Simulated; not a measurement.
Values are calculated unless marked as measured or tabulated.
Tb XV, 51 electrons, occupied as [Kr] 4d10 4f3 5s2 (not the ground configuration). Level of theory: scalar-relativistic Kohn-Sham, PBEsol, spin-polarised, spherical densities, finite nucleus; open shells are filled with parallel spins first (spin-orbit coupling, left out, can overturn this in heavy ions); Fermi nuclear charge, rms radius 5.06 fm (a radial shooting solver on a logarithmic mesh with Libxc functionals).

Unscreened Slater integrals over Kohn-Sham orbitals (cm^-1). They are taken over the spin-up orbitals.

integral    value
F0(5s,5s)  182650
F0(5s,4f)  216050
G3(5s,4f)   30799
F0(5s,4d)  219060
G2(5s,4d)   25567
F0(5s,4p)  221250
G1(5s,4p)   20173
F0(4f,4f)  316460
F2(4f,4f)  160910
F4(4f,4f)  103340
F6(4f,4f)   75065
F0(4f,4d)  323620
F2(4f,4d)  162170
F4(4f,4d)  105420
G1(4f,4d)  186660
G3(4f,4d)  121140
G5(4f,4d)   86810
F0(4f,4p)  332080
F2(4f,4p)  168530
G2(4f,4p)  146860
G4(4f,4p)  103160
F0(4d,4d)  334450
F2(4d,4d)  171100
F4(4d,4d)  115240
F0(4d,4p)  343100
F2(4d,4p)  176910
G1(4d,4p)  224060
G3(4d,4p)  141230
F0(4p,4p)  352940
F2(4p,4p)  185270

Derived for the open shells (J is the average intra-shell exchange parameter used in DFT+U). 4f: F4/F2 = 0.642, F6/F2 = 0.467, J = (286 F2 + 195 F4 + 250 F6)/6435 = 13200 cm^-1.

The calculation behind this took 0.22 s on one thread (processor not recorded).
